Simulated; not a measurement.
`[SiH3]O[SiH2][SiH3]` + `BNC` → `BN(C)[SiH2][SiH3]` + `O[SiH3]`  (ligand exchange at the Si–O bond)

Program: an electronic-structure code. Geometries: PBE0-D4/def2-TZVP. ΔE: electronic, gas phase. CCSD(T)/CBS is the MP2 limit (def2-TZVPP, def2-QZVPP) plus CCSD(T) − MP2 in def2-TZVPP, frozen cores. Functionals use def2-TZVPP. B3LYP here is the variant with VWN-RPA as its local correlation; programs differ in this. HSE06 is defined as in plane-wave codes. One conformer a species, not always the lowest.

`[SiH3]O[SiH2][SiH3]`:

```xyz
12

Si   -1.929    1.020   -0.012
O    -0.509    0.998    0.796
Si    0.982    0.322    0.899
Si    1.286   -1.360   -0.710
H    -1.910   -0.002   -1.094
H    -3.035    0.719    0.931
H    -2.137    2.363   -0.608
H     1.153   -0.248    2.262
H     2.005    1.387    0.713
H     1.152   -0.813   -2.087
H     0.290   -2.453   -0.535
H     2.652   -1.932   -0.556
```

`BNC`:

Cartesian coordinates in Å:
```
B -1.359 -0.034 0.366
N -0.149 0.502 -0.034
C 1.086 -0.212 -0.257
H -1.435 -1.215 0.558
H -2.297 0.697 0.507
H -0.082 1.495 -0.197
H 0.923 -1.271 -0.060
H 1.432 -0.104 -1.289
H 1.881 0.142 0.406
```

`BN(C)[SiH2][SiH3]`:

Z-matrix (Å, degrees):
```
C
N 1 1.458
H 1 1.095 2 111.0
H 1 1.090 2 109.8 3 120.1
H 1 1.094 2 111.0 3 -119.9
Si 2 1.758 1 115.8 3 60.0
B 2 1.393 1 121.8 3 -120.0
Si 6 2.336 2 112.2 1 -180.0
H 6 1.492 2 108.4 1 -57.4
H 6 1.492 2 108.4 1 57.4
H 7 1.200 2 119.4 1 180.0
H 7 1.199 2 119.8 1 -0.0
H 8 1.486 6 111.3 2 61.3
H 8 1.486 6 111.3 2 -61.3
H 8 1.490 6 107.3 2 180.0
```

`O[SiH3]`:

```xyz
6

O    -0.512    0.906    0.748
Si    0.150   -0.143   -0.337
H    -0.693    0.581    1.631
H     1.473   -0.648    0.124
H     0.314    0.623   -1.593
H    -0.732   -1.319   -0.573
```

```csv
level,ΔE (kJ/mol)
PBE0-D4,61.8
B3LYP-D4,68.9
HSE06-D4,61.8
MP2/def2-QZVPP,59.7
```

(1) What does CCSD(T)/CBS give? (Estimate.)

Largest T1 diagnostic among the species: 0.013.

Answers

(1) Computed: +62.2 kJ/mol. The listed levels differ from it by -0.4, 6.7, -0.4, -2.5 kJ/mol.

From BLYP to BHLYP (50 % exact exchange), in def2-TZVPP and without D4, ΔE moves by +3.3 kJ/mol. Leaving LDA and LC-ωPBE aside and taking each functional with its dispersion term where it has one, the values, not all of them listed here, spread over 17.8 kJ/mol, from revPBE-D4 to BHLYP-D4. LDA lies −6.3 kJ/mol from PBE without D4.

CCSD(T)/CBS has its own doubt, a few kJ/mol and more with outer-core shells, so smaller differences from it don't rank the levels.

Wall times of runs on species here (6 to 15 atoms): revPBE-D4/def2-TZVPP single point (4 runs), 0.75 to 3.2 s each on 2 to 4 threads; PBE0-D4/def2-TZVPP single point (4 runs), 0.85 to 4.6 s each on 2 to 4 threads; LC-wPBE/def2-TZVPP single point (2 runs), 0.85 to 4 s each on 4 threads; HSE06-D4/def2-TZVPP single point, 3 s on 4 threads; PBE0-D4/def2-TZVP relaxation (4 runs), 4.7 s to 3.1 min each on 2 to 4 threads; PBE0-D4/def2-TZVP vibrational analysis (4 runs), 22 s to 4.5 min each on 2 to 4 threads. They ran on Arm Neoverse V1 or Arm Neoverse V2 (where recorded). Some hosts were shared, so the times are rough. The program was a development build.
